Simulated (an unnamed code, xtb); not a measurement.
Pulling on the Al1–H2 bond in C2H5Al (SMILES C=[CH][AlH2]) (multiplicity 1 held, fragments rigid). Energies count from the point at 1.582 Å.
Geometry at that point (charge 0, multiplicity 1):
```xyz
8

Al    -0.1364     0.1629     1.1626
H     -0.8151     1.5910     1.2176
H      0.1783    -0.6444     2.4857
C      0.2915    -0.5524    -0.5896
C      0.0180     0.1449    -1.6988
H      0.7594    -1.5259    -0.7301
H      0.2417    -0.2199    -2.6984
H     -0.4483     1.1257    -1.6579
```

| level | energy at R = 5.063 Å (kJ/mol) | cost |
|---|---|---|
| GFN2-xTB | 449.0 | - |
| R-HF/cc-pV(D+d)Z | 651.7 | - |
| U-HF/cc-pV(D+d)Z | 287.9 | - |
| R-MP2/cc-pV(D+d)Z | 494.3 | - |
| U-MP2/cc-pV(D+d)Z | 347.4 | - |
| R-SCS-MP2/cc-pV(D+d)Z | 467.5 | - |
| U-SCS-MP2/cc-pV(D+d)Z | 359.1 | - |
| R-CCSD/cc-pV(D+d)Z | 387.0 | - |
| U-CCSD/cc-pV(D+d)Z | 356.7 | - |
| R-CCSD(T)/cc-pV(D+d)Z | 314.4 | - |
| U-CCSD(T)/cc-pV(D+d)Z | 356.5 | - |
| CASSCF(2,2)/cc-pV(D+d)Z | 324.8 | - |
| SC-NEVPT2 on CASSCF(2,2)/cc-pV(D+d)Z | 341.6 | ×1 |
| FIC-NEVPT4(SD) on CASSCF(2,2)/cc-pV(D+d)Z | 354.6 | ×1 |
| FIC-MRCISD on CASSCF(2,2)/cc-pV(D+d)Z | 351.9 | - |
| FIC-MRCISD+Q on CASSCF(2,2)/cc-pV(D+d)Z | 356.7 | ×1 |

The rows run from 287.9 (U-HF/cc-pV(D+d)Z) to 651.7 kJ/mol (R-HF/cc-pV(D+d)Z). In cc-pV(D+d)Z the value moves U-HF 287.9, U-MP2 347.4, U-CCSD 356.7, U-CCSD(T) 356.5, a shift of 68.7 from U-HF to U-CCSD(T). At this distance R-CCSD (387.0) ends too high and R-CCSD(T) (314.4) too low beside U-CCSD(T) (356.5) and FIC-MRCISD+Q (356.7): this is a failure of coupled cluster on a closed-shell reference once the bond is broken, not the bond's true energy.

R- and RO- levels are restricted; in cc, def2 and unpolarised 6-31G sets they are followed outwards from rest. U- levels take the lowest unrestricted solution at each point, which mixes spins at long bonds. Active spaces are followed from a long bond inwards. Curves can end on different states.

Correlated levels freeze the cores.

Doubts at one or more of the structures used: a restricted determinant that unrestricted orbitals would lower (R-HF/cc-pV(D+d)Z, R-MP2/cc-pV(D+d)Z, R-SCS-MP2/cc-pV(D+d)Z, R-CCSD/cc-pV(D+d)Z, R-CCSD(T)/cc-pV(D+d)Z); a spin-contaminated determinant (U-HF/cc-pV(D+d)Z, U-MP2/cc-pV(D+d)Z, U-SCS-MP2/cc-pV(D+d)Z, U-CCSD/cc-pV(D+d)Z, U-CCSD(T)/cc-pV(D+d)Z); other coupled-cluster roots lie near (R-CCSD/cc-pV(D+d)Z, R-CCSD(T)/cc-pV(D+d)Z); T1 above 0.05 (R-CCSD/cc-pV(D+d)Z, R-CCSD(T)/cc-pV(D+d)Z).

Codes used: unnamed code (Gaussian basis) for Hartree–Fock, density functionals and correlated methods; xtb for the GFN methods.  The GFN methods have no spin term and hold the electronic entropy of 300 K.

Costs are rough ratios of core time to FIC-NEVPT4(SD) on CASSCF(2,2)/cc-pV(D+d)Z (about 2.9 s over the structures, on one shared machine); a dash marks a level with no comparable run of its own.

The unnamed code is a first-principles code.
